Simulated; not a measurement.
**Match the barriers**

Saddle point of C2H9NSi, closed shell (C₂H₉NSi (CN[SiH2]C) → CH₅NSi ([CH3][N][SiH2]) + CH₄; bonds formed: C2–H5; bonds broken: Si1–C2, N3–H5), PBE0-D4/def2-TZVP structure:

```xyz
13
angstrom
Si -0.2672 0.1731 0.9755
C 0.1644 1.9067 -0.1468
N 0.0629 -0.7895 -0.2819
C 0.0820 -2.1584 -0.6849
H 0.2749 0.6986 -0.5598
H 0.6622 0.5025 2.1037
H -1.6450 0.4353 1.5075
H -0.2569 2.2547 -1.0934
H -0.5117 2.3290 0.6145
H 1.1651 2.3000 0.0157
H 0.2385 -2.2319 -1.7674
H -0.8588 -2.6849 -0.4696
H 0.8896 -2.7353 -0.2134
```

Computed with an electronic-structure code (basis: def2-TZVPP, with def2-QZVPP for the basis limit); correlated methods freeze the cores. Extrapolation: Hartree–Fock as exp(−7.88 √X), correlation as X^−2.97. Four methods, as single points on the PBE0-D4 structures, gave these electronic barriers from the start structure: 3.271, 3.530, 3.601, 4.352 eV.

Problem. The methods were, in alphabetical order, HF, MP2, PBE-D4, PBE0-D4. Which gave which? (A judgement: the text doesn't fix the answer.)

Solution. Computed: PBE-D4 3.271; PBE0-D4 3.530; MP2 3.601; HF 4.352 eV. For comparison, CCSD(T) at an estimated basis limit (MP2 extrapolated from triple and quadruple zeta, plus CCSD(T) − MP2 in triple zeta) gives 3.666 eV.

The T1 diagnostic stays at or below 0.015. The restricted Hartree–Fock reference is unstable towards an unrestricted one at one or more of these structures.

Labels in which every atom is bracketed show which atoms are joined, not bond orders.

For scale, one of the runs: CCSD(T)/def2-TZVPP, 261 basis functions, launched by `dft run in.yaml --threads 4 --pin off --events-out ev --progress --plain --max-ram 9574MiB`. The run took 3.8 min on 4 CPU threads of an AMD EPYC (shared host), with 6.1 GiB of host memory at its peak.
